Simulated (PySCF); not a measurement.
## 33S chemical shifts

- geometry from GFN2-xTB
- σ from GIAO-PBE0/pcSseg-1
- run in PySCF
- relativity neglected, equivalent nuclei averaged, no solvent, a single conformation

Shieldings were converted by a linear fit to measured shifts: 33S: δ = 158.28 − 0.937σ (rms 33.3 ppm, 20 shifts vs sulfate, solution or neat liquid). Occasional misses reach two or three times the rms, and more in compound classes unlike the fitted ones.

Q: Give the 33S shifts of `C[Si@@H]1SC[C@@H](C#N)S1`, `C=CCC1SCCCS1`, `CS[Si@H](P)S[SiH3]`, `N#C[C@@H]1S[C@@H]1CS[SiH3]`, `C=N[Si@H]1SC=C(C)S1`.

A: 
```json
{"compound": "[CH3:1][Si@@H:2]1[S:3][CH2:4][C@@H:5]([C:6]#[N:7])[S:8]1", "environment": "S8: sulfur bonded to C, Si, in a 5-membered ring", "δ (ppm)": "-334"}
{"compound": "[CH3:1][Si@@H:2]1[S:3][CH2:4][C@@H:5]([C:6]#[N:7])[S:8]1", "environment": "S3: sulfur bonded to C, Si, in a 5-membered ring", "δ (ppm)": "-432"}
{"compound": "C=CCC1SCCCS1", "environment": "sulfide sulfur (×2)", "δ (ppm)": "-259"}
{"compound": "[CH3:1][S:2][Si@H:3]([PH2:4])[S:5][SiH3:6]", "environment": "S2: sulfur bonded to C, Si", "δ (ppm)": "-442"}
{"compound": "[CH3:1][S:2][Si@H:3]([PH2:4])[S:5][SiH3:6]", "environment": "S5: sulfur bonded to 2 Si", "δ (ppm)": "-600"}
{"compound": "[N:1]#[C:2][C@@H:3]1[S:4][C@@H:5]1[CH2:6][S:7][SiH3:8]", "environment": "S4: sulfide sulfur", "δ (ppm)": "-364"}
{"compound": "[N:1]#[C:2][C@@H:3]1[S:4][C@@H:5]1[CH2:6][S:7][SiH3:8]", "environment": "S7: sulfur bonded to C, Si", "δ (ppm)": "-477"}
{"compound": "[CH2:1]=[N:2][Si@H:3]1[S:4][CH:5]=[C:6]([CH3:7])[S:8]1", "environment": "S8: sulfur bonded to C, Si, in a 5-membered ring", "δ (ppm)": "-321"}
{"compound": "[CH2:1]=[N:2][Si@H:3]1[S:4][CH:5]=[C:6]([CH3:7])[S:8]1", "environment": "S4: sulfur bonded to C, Si, in a 5-membered ring", "δ (ppm)": "-340"}
```

Q: Order these by 33S shift, lowest first.
A. FCc1ccc(=S)oc1
B. C#C[C@@H]1CS[C@H](F)C1=O
C. O=S1(=O)[C@@H](F)C=C[C@@H]1F
D. O[Si@@]([SiH3])([SiH2][SiH3])S[SiH3]
E. CCc1cpcc(SC)p1

A: D (-536 ppm, sulfur bonded to 2 Si), B (-268 ppm, sulfide sulfur), E (-223 ppm, sulfide sulfur), C (47 ppm, sulfone sulfur), A (125 ppm, sulfur bonded to C).

Time and hardware: 10 timed runs behind this (PBE0/pcSseg-1 NMR shielding; inputs of 13 to 21 atoms) needed 26 s to 3.4 min of wall time each (median 59 s), on one thread of various Arm Neoverse and Intel Xeon processors (where recorded). Some hosts were shared, so the times are rough.
